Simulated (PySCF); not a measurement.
A side-by-side comparison of computed properties.

First species: C6H9P3S.
SMILES: `s1cccc1/P=P/CCP`

Second species: C7H10O2Si.
Cartesian coordinates in Å at the GFN2-xTB level; atoms count from 1:
```
atom  x, y, z in Å
C1     2.9977   -0.7129   -2.3028
C2     2.2385   -0.2956   -1.4688
Si3    1.0681    0.3317   -0.1740
C4     1.9517    1.4547    1.0701
C5    -0.1035   -1.0490    0.4563
C6    -1.2475   -0.5091   -0.4410
C7    -2.5180   -0.3726    0.3426
O8    -2.7514    0.4794    1.1604
O9    -3.3945   -1.3507    0.0627
C10   -0.6396    0.8404   -0.8729
H11    3.6603   -1.0780   -3.0345
H12    2.4001    2.3053    0.5672
H13    2.7453    0.9173    1.5791
H14    1.2632    1.8313    1.8201
H15    0.1436   -2.0877    0.2564
H16   -0.3547   -0.9635    1.5118
H17   -1.4227   -1.1718   -1.2881
H18   -4.1916   -1.2574    0.6081
H19   -1.1085    1.6590   -0.3297
H20   -0.7416    1.0400   -1.9359
```

Levels: PBE0/pcSseg-1 for dipole moment, HOMO energy, LUMO energy and HOMO–LUMO gap; GFN2-xTB for rotational constant A and rotational constant C. Geometries: GFN2-xTB. All species are isolated and taken at one optimised geometry, non-relativistic unless stated. Electronic properties by PySCF.

Dipoles, sizes and rotational constants follow the conformer. The torsions of the flexible species, by atom-mapped SMILES:
- `[PH2:1][CH2:2][CH2:3]/[P:4]=[P:5]/[c:6]1[cH:7][cH:8][cH:9][s:10]1`: P1–C2–C3–P4 -178°, C2–C3–P4–P5 -84°, P4–P5–C6–C7 -12°, H–P1–C2–C3 -46°, H–P1–C2–C3 46°
- `[CH:1]#[C:2][Si@:3]1([CH3:4])[CH2:5][C@@H:6]([C:7](=[O:8])[OH:9])[CH2:10]1`: C5–C6–C7–O8 74°, H–O9–C7–C6 178°

| property | column X | column Y |
| --- | --- | --- |
| dipole moment | 1.79 D | 1.35 D |
| HOMO energy | -6.45 eV | -7.76 eV |
| LUMO energy | -2.84 eV | -0.36 eV |
| HOMO–LUMO gap | 3.61 eV | 7.40 eV |
| rotational constant A | 2.461 GHz | 2.251 GHz |
| rotational constant C | 0.245 GHz | 0.549 GHz |

(1) Which column belongs to which species?

(2) How does each property change from the first species to the second?

Results:

(1) Column X is the first species and column Y the second. The first has 19 atoms and 106 electrons, the second 20 and 82.

(2) dipole moment -0.44 D; HOMO energy -1.31 eV; LUMO energy +2.48 eV; HOMO–LUMO gap +3.79 eV; rotational constant A -0.210 GHz; rotational constant C +0.304 GHz.

On the first: A dipole of 1.79 D is allowed in C1, and pure rotational transitions are dipole-allowed. The dipole matches unit charges of opposite sign 0.37 Å apart (1 e·Å = 4.8032 D).

On the second: The dipole matches unit charges of opposite sign 0.28 Å apart (1 e·Å = 4.8032 D).

Run times: of two timed runs behind this (PBE0/pcSseg-1 NMR shielding; inputs of 19 to 20 atoms), the shorter took 70 s of wall time and the longer 2.8 min, on one thread of Arm Neoverse V2 or Intel Xeon at 2.5 GHz. The hosts were shared with other jobs, which can slow a run.
